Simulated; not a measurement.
Values are calculated unless marked as measured or tabulated.
Problem. Coulomb parameter of the 4d shell of the niobium ion Nb+ in the model configuration [Kr] 4d3 5s1, as a second difference U = [E(n + 1) + E(n - 1) - 2 E(n)] / (1)^2 with all orbitals relaxed. "Bare": the charge of the atom changes with n. "Screened": the 5s shell takes up the change at fixed total charge, which measures U(4d,4d) + U(5s,5s) - 2 U(4d,5s). Level of theory: Dirac Kohn-Sham, PBE, spin-unpolarised, spherical densities, finite nucleus; open shells are shared between the two j in proportion to 2j + 1; Fermi nuclear charge, rms radius 4.324 fm (a radial shooting solver on a logarithmic mesh with Libxc functionals). Estimate both.

Solution. U(bare) = 9.444 eV, U(screened by 5s) = 1.112 eV.

Time and hardware: 5 timed runs behind this took 0.19 to 0.21 s of wall time each (median 0.2 s), on one thread (processor not recorded).
